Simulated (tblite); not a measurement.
Method: GFN2-xTB as coded in tblite; computed harmonic values from a numerical Hessian at the method's own geometry, unscaled. Against measured fundamentals such values can be off by several per cent, at times by over 20. Modes of hydrogen on silicon can be 10 to 20 % off. One conformer each. Open shells enter through the occupations alone, without spin polarisation, and single modes of such species can be off by tens of per cent. Thermal functions are those of the rigid rotor and harmonic oscillator, without mixing of conformers.

Problem. Order these by their zero-point energy, highest first (kJ/mol).
A. `O=[S@@]1[CH]C[C@H]2C[C@@H]1C2` [radical]
B. `C1=CC(=C2C=C2)C=C1`
C. `[CH2]O[Si@@H](Cl)OC=C` [radical]
D. `O[CH]c1ccon1` [radical]
E. `[CH2+][CH]C(=O)N(C)CC` [radical]

Solution. E (410.1), A (356.5), B (275.1), C (217.7), D (198.6).

| SMILES | atoms | mass (u) | symmetry number | modes under 300 cm⁻¹ | ZPE (kJ/mol) | S translation (J/(mol K)) | S rotation | S vibration | S spin | S | Cp |
| --- | --- | --- | --- | --- | --- | --- | --- | --- | --- | --- | --- |
| [CH2+][CH]C(=O)N(C)CC | 19 | 113.08 | 1 | 7 | 410.1 | 159.5 | 114.0 | 79.2 | 5.8 | 358.5 | 116.3 |
| O=[S@@]1[CH]C[C@H]2C[C@@H]1C2 | 17 | 129.04 | 1 | 3 | 356.5 | 161.2 | 112.6 | 34.8 | 5.8 | 314.3 | 89.5 |
| C1=CC(=C2C=C2)C=C1 | 14 | 102.05 | 2 | 3 | 275.1 | 158.2 | 105.2 | 31.9 | 0.0 | 295.4 | 81.1 |
| [CH2]O[Si@@H](Cl)OC=C | 13 | 136.98 | 1 | 9 | 217.7 | 161.9 | 117.3 | 93.9 | 5.8 | 378.9 | 119.7 |
| O[CH]c1ccon1 | 11 | 98.02 | 1 | 3 | 198.6 | 157.7 | 107.5 | 22.5 | 5.8 | 293.4 | 70.6 |

Entropies and Cp are for 200 K and 1 bar.

Cost: 5 timed runs behind this (GFN2-xTB harmonic vibrations; inputs of 11 to 19 atoms) took 0.17 to 0.65 s of wall time each (median 0.43 s), on one thread of Arm Neoverse V1 or Arm Neoverse V2. The hosts were shared, so the times are rough.
